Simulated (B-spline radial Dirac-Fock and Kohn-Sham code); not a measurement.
# Magnetic form factor of the 3d shell of Po⁶³⁺

System: polonium as Po⁶³⁺, configuration [Ar] 3d3.

Model: Dirac-Fock densities. Program: a radial finite-basis atomic code. ⟨j_K⟩ is the integral of the 3d radial density with the spherical Bessel function j_K(4πsr), s = sin θ/λ.

```
s (Å⁻¹)    ⟨j0⟩    ⟨j2⟩    ⟨j4⟩
      0  1.0000  0.0000  0.0000
   0.05  0.9996  0.0002  0.0000
    0.1  0.9983  0.0007  0.0000
   0.15  0.9961  0.0016  0.0000
    0.2  0.9930  0.0028  0.0000
   0.25  0.9891  0.0043  0.0000
    0.3  0.9844  0.0062  0.0000
   0.35  0.9788  0.0084  0.0000
    0.4  0.9725  0.0110  0.0000
   0.45  0.9653  0.0138  0.0001
    0.5  0.9573  0.0169  0.0001
    0.6  0.9391  0.0240  0.0002
    0.7  0.9180  0.0322  0.0004
    0.8  0.8943  0.0413  0.0007
    0.9  0.8681  0.0512  0.0012
      1  0.8398  0.0617  0.0017
    1.1  0.8095  0.0728  0.0025
    1.2  0.7776  0.0842  0.0034
    1.4  0.7099  0.1077  0.0059
    1.6  0.6389  0.1310  0.0094
```

Radial moments of the shell: ⟨r²⟩ = 0.02368, ⟨r⁴⟩ = 0.0009355, ⟨r⁶⟩ = 5.552e-05 in powers of bohr.

Values without a named source are computed, but for edge energies of neutral atoms, which are taken from tables.
